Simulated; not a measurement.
Gas-phase electronic energies from the program, PBE0-D4/def2-TZVP geometries. CBS: MP2 limit from def2 TZ/QZ plus the TZ coupled-cluster correction, frozen cores. This one scheme is used for every species. DFT in def2-TZVPP. B3LYP here is the variant with VWN-RPA as its local correlation; programs differ in this. For Ge outer-core shells are correlated without core-valence functions, which leaves a few kJ/mol of doubt a bond. Scalar relativity is left out up to krypton. Each species was taken in one conformer, which may not be the lowest.

`F[SiH2][GeH]([F])[Cl]` + `C=N` → `C=[N][GeH]([F])[Cl]` + `F[SiH3]`  (cleavage of the Ge–Si bond)

| level | ΔE (kcal/mol) | difference from CCSD(T)/CBS |
| --- | --- | --- |
| r2SCAN-D4 | -3.0 | 1.0 |
| PBE0-D4 | -1.3 | 2.7 |
| B3LYP-D4 | -2.6 | 1.4 |
| B2PLYP | -4.4 | -0.4 |
| r2SCAN | -2.9 | 1.1 |
| MP2/def2-TZVPP | -6.9 | -2.9 |
| CCSD(T)/def2-TZVPP | -4.9 | -0.9 |
| SCS-MP2/def2-QZVPP | -6.2 | -2.2 |
| HF/CBS(def2) | -6.4 | -2.4 |
| CCSD/CBS(def2) | -3.8 | 0.2 |
| CCSD(T)/CBS | -4.0 | 0 |

Largest T1 diagnostic among the species: 0.012.

From PBE to PBE0 (25 % exact exchange), in def2-TZVPP and without D4, ΔE moves by −1.1 kcal/mol.

CCSD(T)/CBS has its own doubt, a few kJ/mol and more with outer-core shells, so smaller differences from it don't rank the levels.

Wall-clock times of runs on species here (5 to 8 atoms): PBE0-D4/def2-TZVPP single point (4 runs), 0.55 to 3.9 s each; CCSD(T)/def2-TZVPP single point (4 runs), 1.4 s to 3.8 min each. They ran on 2 to 4 threads of Arm Neoverse V1 or Intel Xeon 6975P-C (where recorded). Some hosts were shared with other jobs. The program was a development build.
